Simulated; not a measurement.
The thorium ion Th15+, configuration [Xe] 4f14 5d7.

All-electron calculation, scalar-relativistic Kohn-Sham, r2SCAN, spin-polarised, spherical densities, finite nucleus; open shells are filled with parallel spins first (spin-orbit coupling, left out, can overturn this in heavy ions); meta-GGA in the generalised Kohn-Sham scheme; Fermi nuclear charge, rms radius 5.7848 fm. Program: a radial shooting solver on a logarithmic mesh with Libxc functionals.

Energy parts (eV):
part                       energy
total                  -717533.35
kinetic                 835778.62
electron-nucleus      -1789252.42
Hartree                 248034.34
exchange-correlation    -12093.89

Orbitals (lengths in bohr, moments of r in powers of bohr; <r^-3> diverges for s and p1/2):
orbital  occ.  eigenvalue (eV)      <r>      <r^2>  <r^-3>
1s down     1        -110303.3  0.01410  0.0002786       -
1s up       1        -110303.3  0.01410  0.0002786       -
2s up       1        -20706.33  0.05922   0.004172       -
2s down     1        -20705.33  0.05922   0.004172       -
2p up       3        -17379.33  0.05486   0.003690   43310
2p down     3        -17378.51  0.05486   0.003689   43310
3s up       1        -5399.311   0.1526    0.02668       -
3s down     1        -5399.117   0.1526    0.02668       -
3p up       3        -4466.717   0.1564    0.02839   10440
3p down     3        -4466.449   0.1564    0.02839   10440
3d up       5        -3626.411   0.1422    0.02363    1180
3d down     5        -3625.773   0.1422    0.02364    1180
4s up       1        -1558.343   0.3312     0.1237       -
4s down     1        -1557.610   0.3314     0.1238       -
4p up       3        -1251.710   0.3554     0.1434    2719
4p down     3        -1251.115   0.3555     0.1434    2715
4d up       5        -931.6177   0.3694     0.1570   279.5
4d down     5        -930.8553   0.3693     0.1569   279.3
4f up       7        -589.6447   0.3679     0.1586   61.72
4f down     7        -588.7323   0.3675     0.1581   61.79
5s up       1        -536.0466   0.6878     0.5271       -
5s down     1        -532.1022   0.6859     0.5244       -
5p up       3        -439.5582   0.7614     0.6473   658.6
5p down     3        -434.9909   0.7599     0.6452   665.1
5d up       5        -331.4092   0.8603     0.8314   60.43
5d down     2        -326.5895   0.8605     0.8326   60.71
6s up       0        -251.2542    1.278      1.813       -
6s down     0        -248.2191    1.288      1.841       -
6p up       0        -215.1161    1.423      2.251   221.6
6p down     0        -212.9033    1.437      2.291   214.7

The highest occupied level is 5d down at -326.59 eV. Summed over all electrons, <r^2> = 16.14 bohr^2, which gives a Langevin (diamagnetic) susceptibility term of -12.8 x 10^-6 cm^3/mol. For comparison, the ionisation energy in NIST's Atomic Spectra Database is 336 eV (theoretical). In exact Kohn-Sham theory the highest level is minus the ionisation energy, but local and semilocal functionals leave it too shallow, through self-interaction and a potential that decays too fast; potentials with the right tail come closer. The electron density at the nucleus is 5.724e+06 e/bohr^3 (large components only).

Time and hardware: the run behind this took 0.22 s of wall time on one thread (processor not recorded).
